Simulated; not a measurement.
A structure drawn as `[CH3][Ta]([F])([F])=[S]`, with this starting geometry:

```xyz
8

C    -1.121   -0.404   -0.368
Ta    0.900    0.321    0.249
F     2.255   -0.256   -1.220
F     0.977    2.402    0.431
S     1.455   -0.524    2.124
H    -1.458    0.054   -1.284
H    -1.147   -1.508   -0.407
H    -1.861   -0.085    0.474
```

Charge 0, multiplicity 1. Ta takes the def2 core potential.

(1) Does it keep its bonds when the program relaxes it at PBE-D4/def2-SVP and then PBE0-D4/def2-TZVP?

(2) Give the relaxed structure. (Estimate.)

Atoms count as bonded under 1.1 times the sum of their covalent radii (H–H under 0.85 Å, pairs among N, O and F under 1.55 Å), and a drawn bond as lost past 1.3 times.

Results:

(1) Yes, every drawn bond is still there and no new one forms.

(2) The program gave:
Z-matrix (Å, degrees):
```
C
Ta 1 2.128
H 1 1.094 2 110.9
H 1 1.097 2 109.4 3 120.1
H 1 1.094 2 110.9 3 -119.7
F 2 1.863 1 106.7 3 177.4
F 2 1.863 1 106.7 3 -57.7
S 2 2.151 1 104.0 3 59.9
```
All modes are real.

Wall times of runs on this molecule (8 atoms): PBE0-D4/def2-SVP single point, 1.1 s; PBE0-D4/def2-TZVP relaxation, 19 s; PBE0-D4/def2-TZVP vibrational analysis, 97 s. They ran on 4 threads of Arm Neoverse V2. The hosts were shared, so the times are rough. The program was a development build.
